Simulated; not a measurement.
# Nudged elastic band run: CH7BClN

input.yaml

```yaml
crystal:
  periodic: [false, false, false]
  atoms:
    - { symbol: B, position_ang: [-0.06772, -0.42634, -0.169505] }
    - { symbol: Cl, position_ang: [-0.107654, -0.939585, 1.562034] }
    - { symbol: C, position_ang: [1.317147, -0.109684, -0.848525] }
    - { symbol: H, position_ang: [1.985361, -0.987863, -0.800307] }
    - { symbol: H, position_ang: [1.224088, 0.192055, -1.90615] }
    - { symbol: H, position_ang: [1.836639, 0.700784, -0.306652] }
    - { symbol: "N", position_ang: [-1.302403, -0.330575, -0.824413] }
    - { symbol: H, position_ang: [-2.192916, -0.530789, -0.373837] }
    - { symbol: H, position_ang: [-1.378574, -0.043072, -1.797593] }
    - { symbol: H, position_ang: [-0.027628, 2.921201, 1.342751] }
    - { symbol: H, position_ang: [-0.07854, 2.203667, 1.557696] }
basis:
  gaussian: { orbitals: "6-31G*" }
hamiltonian:
  xc: pbe
  dispersion: d4
neb:
  order_check: false
  images: 9
  f_tol: 0.05
  max_iterations: 60
  final_atoms:
    - { symbol: B, position_ang: [-0.08806743, 0.5287341, -0.53356511] }
    - { symbol: Cl, position_ang: [-0.06669351, 0.70244411, 3.03891329] }
    - { symbol: C, position_ang: [1.34090963, 0.01188764, -0.94248407] }
    - { symbol: H, position_ang: [1.33297285, -0.90599224, -1.5561435] }
    - { symbol: H, position_ang: [1.89026648, 0.79160117, -1.50212724] }
    - { symbol: H, position_ang: [1.94988581, -0.18996074, -0.04110832] }
    - { symbol: "N", position_ang: [-1.27797194, -0.11788374, -0.88469677] }
    - { symbol: H, position_ang: [-1.30061878, -0.97101269, -1.44248744] }
    - { symbol: H, position_ang: [-2.20188443, 0.20547503, -0.60597785] }
    - { symbol: H, position_ang: [-0.21693842, 1.54794711, 0.13018653] }
    - { symbol: H, position_ang: [-0.15406027, 1.04655923, 1.77498949] }
  initial_path:
    images:
      - { positions_ang: [[-0.06772, -0.42634, -0.169505], [-0.107654, -0.939585, 1.562034], [1.317147, -0.109684, -0.848525], [1.985361, -0.987863, -0.800307], [1.224088, 0.192055, -1.90615], [1.836639, 0.700784, -0.306652], [-1.302403, -0.330575, -0.824413], [-2.192916, -0.530789, -0.373837], [-1.378574, -0.043072, -1.797593], [-0.027628, 2.921201, 1.342751], [-0.07854, 2.203667, 1.557696]] }
      - { positions_ang: [[-0.05320124, -0.33892571, -0.13305643], [-0.08559666, -0.72555045, 1.69352404], [1.3319127, -0.08842113, -0.83607362], [1.93684115, -1.00030241, -0.82014806], [1.22822486, 0.24321922, -1.88287329], [1.89899983, 0.67706313, -0.29024752], [-1.30919049, -0.27639405, -0.81171902], [-2.15192385, -0.60132649, -0.42269272], [-1.42325583, 0.10874028, -1.72464811], [-0.06441311, 2.62327964, 1.15536852], [-0.10059735, 2.02841698, 1.50806521]] }
      - { positions_ang: [[-0.03868249, -0.25151142, -0.09660785], [-0.06353932, -0.5115159, 1.82501409], [1.3466784, -0.06715825, -0.82362225], [1.8883213, -1.01274182, -0.83998911], [1.23236171, 0.29438343, -1.85959658], [1.96136065, 0.65334226, -0.27384304], [-1.31597798, -0.22221311, -0.79902504], [-2.1109317, -0.67186397, -0.47154844], [-1.46793766, 0.26055255, -1.65170322], [-0.10119822, 2.32535827, 0.96798604], [-0.1226547, 1.85316696, 1.45843441]] }
      - { positions_ang: [[-0.02416373, -0.16409714, -0.06015928], [-0.04148197, -0.29748134, 1.95650413], [1.3614441, -0.04589538, -0.81117087], [1.83980145, -1.02518123, -0.85983017], [1.23649857, 0.34554765, -1.83631987], [2.02372148, 0.62962139, -0.25743855], [-1.32276547, -0.16803216, -0.78633106], [-2.06993954, -0.74240146, -0.52040416], [-1.51261948, 0.41236483, -1.57875833], [-0.13798333, 2.02743691, 0.78060356], [-0.14471205, 1.67791694, 1.40880362]] }
      - { positions_ang: [[-0.00964497, -0.07668285, -0.0237107], [-0.01942463, -0.08344679, 2.08799418], [1.3762098, -0.02463251, -0.79871949], [1.7912816, -1.03762064, -0.87967123], [1.24063542, 0.39671187, -1.81304317], [2.0860823, 0.60590052, -0.24103407], [-1.32955296, -0.11385121, -0.77363708], [-2.02894739, -0.81293895, -0.56925989], [-1.55730131, 0.5641771, -1.50581345], [-0.17476845, 1.72951554, 0.59322108], [-0.1667694, 1.50266691, 1.35917282]] }
      - { positions_ang: [[0.00487378, 0.01073144, 0.01273787], [0.00263271, 0.13058776, 2.21948422], [1.3909755, -0.00336964, -0.78626811], [1.74276175, -1.05006006, -0.89951228], [1.24477228, 0.44787609, -1.78976646], [2.14844313, 0.58217965, -0.22462959], [-1.33634046, -0.05967026, -0.76094311], [-1.98795524, -0.88347643, -0.61811561], [-1.60198314, 0.71598938, -1.43286856], [-0.21155356, 1.43159418, 0.4058386], [-0.18882674, 1.32741689, 1.30954203]] }
      - { positions_ang: [[-0.01371446, 0.11433197, -0.09652272], [-0.01123253, 0.24495903, 2.38337003], [1.38096232, -0.00031818, -0.81751131], [1.66080397, -1.02124649, -1.03083853], [1.37387112, 0.5166211, -1.73223861], [2.10873166, 0.42775157, -0.18792534], [-1.32466675, -0.07131296, -0.78569384], [-1.85048795, -0.90098368, -0.78298998], [-1.7219634, 0.61388651, -1.26749042], [-0.21263053, 1.45486476, 0.35070818], [-0.18187345, 1.27124536, 1.40263152]] }
      - { positions_ang: [[-0.0323027, 0.21793251, -0.20578332], [-0.02509778, 0.3593303, 2.54725585], [1.37094915, 0.00273327, -0.8487545], [1.57884619, -0.99243293, -1.16216477], [1.50296996, 0.58536612, -1.67471077], [2.0690202, 0.2733235, -0.15122108], [-1.31299305, -0.08295565, -0.81044457], [-1.71302066, -0.91849094, -0.94786434], [-1.84194366, 0.51178364, -1.10211227], [-0.2137075, 1.47813535, 0.29557777], [-0.17492015, 1.21507383, 1.49572101]] }
      - { positions_ang: [[-0.05089094, 0.32153304, -0.31504392], [-0.03896302, 0.47370157, 2.71114166], [1.36093598, 0.00578473, -0.87999769], [1.49688841, -0.96361936, -1.29349102], [1.6320688, 0.65411114, -1.61718293], [2.02930873, 0.11889542, -0.11451683], [-1.30131934, -0.09459835, -0.8351953], [-1.57555336, -0.93599819, -1.11273871], [-1.96192391, 0.40968077, -0.93673413], [-0.21478447, 1.50140594, 0.24044736], [-0.16796686, 1.15890229, 1.58881051]] }
      - { positions_ang: [[-0.06947918, 0.42513357, -0.42430451], [-0.05282826, 0.58807284, 2.87502747], [1.3509228, 0.00883619, -0.91124088], [1.41493063, -0.9348058, -1.42481726], [1.76116764, 0.72285615, -1.55965508], [1.98959727, -0.03553266, -0.07781257], [-1.28964564, -0.10624104, -0.85994604], [-1.43808607, -0.95350544, -1.27761308], [-2.08190417, 0.3075779, -0.77135599], [-0.21586145, 1.52467653, 0.18531694], [-0.16101356, 1.10273076, 1.6819]] }
      - { positions_ang: [[-0.08806743, 0.5287341, -0.53356511], [-0.06669351, 0.70244411, 3.03891329], [1.34090963, 0.01188764, -0.94248407], [1.33297285, -0.90599224, -1.5561435], [1.89026648, 0.79160117, -1.50212724], [1.94988581, -0.18996074, -0.04110832], [-1.27797194, -0.11788374, -0.88469677], [-1.30061878, -0.97101269, -1.44248744], [-2.20188443, 0.20547503, -0.60597785], [-0.21693842, 1.54794711, 0.13018653], [-0.15406027, 1.04655923, 1.77498949]] }
```

Launched with:

```bash
$ dft run input.yaml --threads 1 --pin off --max-ram 2048MiB --backend cpu --events-out ev --progress --plain --runs-dir out
```

Output, in part (warnings, iteration lines, the closing report on the highest movable image, with atoms numbered from 0):

```
NEB end point (image 0): max|allowed force component| = 1.970e-2 eV/Å (the criterion of neb.relax_end_points is 1.000e-2)
NEB end point (image 10): max|allowed force component| = 1.211e-2 eV/Å (the criterion of neb.relax_end_points is 1.000e-2)
NEB iter   1: max|band force component| = 1.223e1 eV/Å  barrier→ = 3.7671 eV  barrier← = 2.9476 eV  Δτ_max = 0.2000 Å  (299 SCF iters)
NEB iter   2: max|band force component| = 1.644e0 eV/Å  barrier→ = 2.5324 eV  barrier← = 1.7130 eV  Δτ_max = 0.2000 Å  (280 SCF iters)
NEB iter   3: max|band force component| = 8.597e-1 eV/Å  barrier→ = 2.2152 eV  barrier← = 1.3958 eV  Δτ_max = 0.2000 Å  (247 SCF iters)
NEB iter   4: max|band force component| = 7.992e-1 eV/Å  barrier→ = 2.1088 eV  barrier← = 1.2894 eV  Δτ_max = 0.1937 Å  (244 SCF iters)
NEB iter   5: max|band force component| = 5.496e-1 eV/Å  barrier→ = 1.9981 eV  barrier← = 1.1787 eV  Δτ_max = 0.1899 Å  (256 SCF iters)
NEB iter   6: max|band force component| = 6.580e-1 eV/Å  barrier→ = 1.9223 eV  barrier← = 1.1029 eV  CI = image 6  Δτ_max = 0.2000 Å  (260 SCF iters)
NEB iter   7: max|band force component| = 6.413e-1 eV/Å  barrier→ = 2.0578 eV  barrier← = 1.2384 eV  CI = image 6  Δτ_max = 0.0994 Å  (260 SCF iters)
NEB iter   8: max|band force component| = 5.555e-1 eV/Å  barrier→ = 2.0228 eV  barrier← = 1.2033 eV  CI = image 6  Δτ_max = 0.0998 Å  (256 SCF iters)
NEB iter   9: max|band force component| = 3.438e-1 eV/Å  barrier→ = 1.9683 eV  barrier← = 1.1489 eV  CI = image 6  Δτ_max = 0.0995 Å  (257 SCF iters)
NEB iter  10: max|band force component| = 3.428e-1 eV/Å  barrier→ = 1.9233 eV  barrier← = 1.1039 eV  CI = image 6  Δτ_max = 0.1002 Å  (253 SCF iters)
NEB iter  11: max|band force component| = 3.183e-1 eV/Å  barrier→ = 1.8806 eV  barrier← = 1.0611 eV  CI = image 6  Δτ_max = 0.1975 Å  (253 SCF iters)
NEB iter  12: max|band force component| = 3.843e-1 eV/Å  barrier→ = 1.8149 eV  barrier← = 0.9955 eV  CI = image 6  Δτ_max = 0.1985 Å  (263 SCF iters)
NEB iter  13: max|band force component| = 5.736e-1 eV/Å  barrier→ = 1.7920 eV  barrier← = 0.9726 eV  CI = image 6  Δτ_max = 0.1000 Å  (258 SCF iters)
NEB iter  14: max|band force component| = 6.191e-1 eV/Å  barrier→ = 1.7832 eV  barrier← = 0.9638 eV  CI = image 6  Δτ_max = 0.0507 Å  (252 SCF iters)
NEB iter  15: max|band force component| = 3.834e-1 eV/Å  barrier→ = 1.7775 eV  barrier← = 0.9581 eV  CI = image 6  Δτ_max = 0.1009 Å  (259 SCF iters)
NEB iter  16: max|band force component| = 3.719e-1 eV/Å  barrier→ = 1.7770 eV  barrier← = 0.9576 eV  CI = image 6  Δτ_max = 0.1000 Å  (254 SCF iters)
NEB iter  17: max|band force component| = 3.716e-1 eV/Å  barrier→ = 1.7767 eV  barrier← = 0.9572 eV  CI = image 6  Δτ_max = 0.0990 Å  (243 SCF iters)
NEB iter  18: max|band force component| = 3.644e-1 eV/Å  barrier→ = 1.7763 eV  barrier← = 0.9568 eV  CI = image 6  Δτ_max = 0.0993 Å  (244 SCF iters)
NEB iter  19: max|band force component| = 4.646e-1 eV/Å  barrier→ = 1.7762 eV  barrier← = 0.9568 eV  CI = image 6  Δτ_max = 0.0499 Å  (235 SCF iters)
NEB iter  20: max|band force component| = 2.713e-1 eV/Å  barrier→ = 1.7762 eV  barrier← = 0.9568 eV  CI = image 6  Δτ_max = 0.0498 Å  (229 SCF iters)
NEB iter  21: max|band force component| = 1.358e-1 eV/Å  barrier→ = 1.7762 eV  barrier← = 0.9568 eV  CI = image 6  Δτ_max = 0.0976 Å  (227 SCF iters)
NEB iter  22: max|band force component| = 1.633e-1 eV/Å  barrier→ = 1.7762 eV  barrier← = 0.9568 eV  CI = image 6  Δτ_max = 0.0501 Å  (221 SCF iters)
NEB iter  23: max|band force component| = 1.947e-1 eV/Å  barrier→ = 1.7762 eV  barrier← = 0.9568 eV  CI = image 6  Δτ_max = 0.0250 Å  (212 SCF iters)
NEB iter  24: max|band force component| = 6.262e-2 eV/Å  barrier→ = 1.7762 eV  barrier← = 0.9568 eV  CI = image 6  Δτ_max = 0.0500 Å  (214 SCF iters)
NEB iter  25: max|band force component| = 3.665e-2 eV/Å  barrier→ = 1.7762 eV  barrier← = 0.9568 eV  CI = image 6  Δτ_max = 0.0000 Å  (467 SCF iters)
Total energy: -15830.04880359 eV, -581.7435635393 hartree
Atom 0 at    -0.073415     0.400575    -0.173090 Å, force     0.000085    -0.000111    -0.000123 eV/Å
Atom 1 at    -0.074383     0.020491     2.065389 Å, force    -0.000014     0.000059    -0.000042 eV/Å
Atom 2 at     1.357602    -0.009540    -0.681487 Å, force     0.000012    -0.000060     0.000155 eV/Å
Atom 3 at     1.458797    -1.109151    -0.672914 Å, force     0.000036     0.000051     0.000025 eV/Å
Atom 4 at     1.524900     0.336769    -1.717355 Å, force    -0.000038    -0.000017    -0.000068 eV/Å
Atom 5 at     2.162549     0.392464    -0.047192 Å, force    -0.000027     0.000027    -0.000053 eV/Å
Atom 6 at    -1.315489     0.073849    -0.784988 Å, force     0.000153     0.000033    -0.000202 eV/Å
Atom 7 at    -1.372486    -0.827042    -1.258492 Å, force    -0.000103    -0.000134    -0.000024 eV/Å
Atom 8 at    -2.197449     0.310465    -0.332910 Å, force    -0.000063     0.000084     0.000140 eV/Å
Atom 9 at    -0.110327     1.734842     0.101085 Å, force    -0.000022     0.000217    -0.000027 eV/Å
Atom 10 at    -0.152500     1.326076     0.937452 Å, force    -0.000018    -0.000150     0.000218 eV/Å
Dipole moment:    -0.215715     0.110548    -0.578647 e Å
```

The forces met the threshold. The profile has 2 maxima (images 3, 6) with wells between them (image 5): this band takes more than one step, which may be the mechanism or a detour left from its start path. A structure lower than the first end lies on the path between it and the top, so the climb from that side starts below the end, which may itself be a saddle point or a shallow side well. Neighbouring images differ by up to 1.4 eV, so the band resolves the path poorly. A vibrational analysis at the climbing image gives one clearly imaginary mode, 647i cm⁻¹: a first-order saddle point. The orbitals stay closed-shell, which can raise the energy where a bond breaks towards radicals; this wasn't checked here.

Final band (atoms are numbered from 1 in the order of the input):

| image | path coordinate (Å) | energy (kJ/mol) | B1–Cl2 (Å) | H10–H11 (Å) | B1–H10 (Å) |
| --- | --- | --- | --- | --- | --- |
| 0 | 0.00 | 0.0 | 1.81 | 0.75 | 3.67 |
| 1 | 1.27 | -1.0 | 1.80 | 0.75 | 3.62 |
| 2 | 2.54 | 5.2 | 1.81 | 0.75 | 3.44 |
| 3 | 3.81 | 90.8 | 1.82 | 0.75 | 3.26 |
| 4 | 5.08 | 40.2 | 1.81 | 0.75 | 3.24 |
| 5 | 6.34 | 35.4 | 1.83 | 0.75 | 2.31 |
| 6 | 7.61 | 171.4 | 2.27 | 0.93 | 1.36 |
| 7 | 8.23 | 111.0 | 2.75 | 1.38 | 1.24 |
| 8 | 8.86 | 84.0 | 3.24 | 1.75 | 1.22 |
| 9 | 9.48 | 80.0 | 3.45 | 1.80 | 1.22 |
| 10 | 10.10 | 79.1 | 3.58 | 1.72 | 1.22 |

Run time: 8.6 min on 1 thread of Arm Neoverse V2, on a shared host, peak memory 0.12 GiB.
